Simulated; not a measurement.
`F/C=C1/BN1`, charge 0, multiplicity 1.

Task: Give a relaxed structure at PBE0-D4/def2-TZVP. (Estimate.)

Result: The calculation gave: 
Cartesian coordinates in Å:
```
F 0.326 -2.285 0.093
C 0.773 -1.081 0.523
C 0.189 0.035 0.148
B -0.237 1.465 -0.081
N -0.896 0.421 -0.664
H 1.627 -1.146 1.180
H -0.201 2.639 0.029
H -1.582 -0.048 -1.228
```
Point group Cs.

Wall times of runs on this molecule (8 atoms): PBE0-D4/def2-TZVP relaxation, 31 s; PBE0-D4/def2-TZVP vibrational analysis, 95 s. They ran on 2 threads of Intel Xeon Platinum 8488C. The hosts were shared, and the program was a development build.
